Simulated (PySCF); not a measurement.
silicon monosulfide (SSi), SMILES [Si]=S (connectivity only; charge and spin as stated), neutral, multiplicity 1. Atoms are numbered in the order given.

```xyz
2

Si     0.0000     0.0000    -1.0408
S      0.0000     0.0000     0.9107
```

Coordinates come from a PBE-D3(BJ)/def2-TZVPD optimisation.

The numbers are results of PBE/def2-TZVPD (PySCF), not measurements.

Mulliken values depend strongly on the basis, most of all with diffuse functions as here. Atomic charges (e):

```tsv
atom	meta-Löwdin	IAO	Mulliken
Si1	0.26	0.29	0.22
S2	-0.26	-0.29	-0.22
```
